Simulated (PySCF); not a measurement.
These compounds are isomers of formula C6H5F3O.

A. `FC(C1=C(CF)C(=C)O1)F`
B. SMILES C=C1C[C@H](F)C(=C(F)F)O1
C. SMILES C=C1C[C@H]1C(=O)C(F)(F)F
D. SMILES CCC#CC(=O)C(F)(F)F
E. `FC(C1=C(C)OC1=C)(F)F`

Spectrum 1. ¹H NMR (400 MHz, computed): δ 4.97 (m, 1H), 4.89 (m, 1H), 2.45 (s, 3H). ¹³C{¹H} NMR (computed): δ 181.9 (C), 164.8 (C), 129.1 (C), 110.5 (C), 93.9 (CH2), 16.0 (CH3).

Spectrum 2. ¹H NMR (400 MHz, computed): δ 6.48 (m, 1H), 5.87 (m, 2H), 5.33 (m, 1H), 5.22 (m, 1H). ¹³C{¹H} NMR (computed): δ 165.7 (C), 162.2 (C), 122.8 (C), 115.4 (CH), 101.9 (CH2), 80.4 (CH2).

Spectrum 3. ¹H NMR (400 MHz, computed): δ 5.99 (m, 1H), 4.96 (br s, 1H), 4.44 (br s, 1H), 3.21 (m, 1H), 3.17 (m, 1H). ¹³C{¹H} NMR (computed): δ 167.5 (C), 164.5 (C), 128.5 (C), 92.7 (CH), 90.7 (CH2), 39.2 (CH2).

Spectrum 4. ¹H NMR (400 MHz, computed): δ 5.94 (m, 1H), 5.91 (m, 1H), 2.81 (m, 1H), 2.40 (m, 1H), 1.95 (m, 1H). ¹³C{¹H} NMR (computed): δ 196.5 (C), 144.2 (C), 126.0 (C), 110.6 (CH2), 25.0 (CH), 17.5 (CH2).

Spectrum 5. ¹H NMR (400 MHz, computed): δ 2.70 (q, 2H), 1.38 (t, 3H). ¹³C{¹H} NMR (computed): δ 172.4 (C), 125.9 (C), 117.5 (C), 82.5 (C), 16.0 (CH2), 15.3 (CH3).

Method: NMR shieldings at PBE0/pcSseg-1/GIAO, structure optimised with GFN2-xTB, in PySCF 2.14.0 with density-fitted response routines (non-relativistic, rapidly exchanging positions averaged, a single conformation, isolated molecule).

Scale: ¹H (σ = 31.72 ppm), ¹³C (σ = 186.93 ppm) vs TMS (reference shieldings calculated alike). Splittings of carbon signals by F and P are missing where no couplings were computed. Where no couplings were computed, multiplicities follow the n + 1 count of equivalent neighbours, and m marks all less simple cases (inequivalent or close neighbours, rings, F or P nearby). Shifts are as computed. Against solution values, carbons near 30 ppm lie about +3 ppm off and those near 130 ppm about +5 ppm. Of 1211 compounds with measured shifts, 218 miss one by over three times the rms of a fit or turn the order of signals round; such compounds aren't used in these exercises.

**Question.** Which spectrum belongs to which compound?

**Answer.** 1–E, 2–A, 3–B, 4–C, 5–D.

- Spectrum 1 (E): 6 ¹³C signals; δC 181.9 is an alkene carbon bearing oxygen; δC 164.8 is an alkene carbon bearing oxygen.
- Spectrum 2 (A): 6 ¹³C signals; δC 165.7 is an alkene carbon bearing oxygen; δC 162.2 is an alkene carbon bearing oxygen.
- Spectrum 3 (B): 6 ¹³C signals; δC 167.5 is an alkene carbon bearing oxygen; δC 128.5 is an alkene carbon bearing oxygen.
- Spectrum 4 (C): 6 ¹³C signals; δC 196.5 is a ketone carbonyl carbon; δC 144.2 is a fully substituted alkene carbon.
- Spectrum 5 (D): 6 ¹³C signals; δC 125.9 is a CF3 carbon; δC 82.5 is an alkyne carbon.

Time and hardware: 5 timed runs behind this (PBE0/pcSseg-1 NMR shielding; inputs of 15 atoms) took 25 to 76 s of wall time each (median 32 s), on one thread of Arm Neoverse V2 or Intel Xeon at 2.7 GHz (where recorded). Some hosts were shared with other jobs.
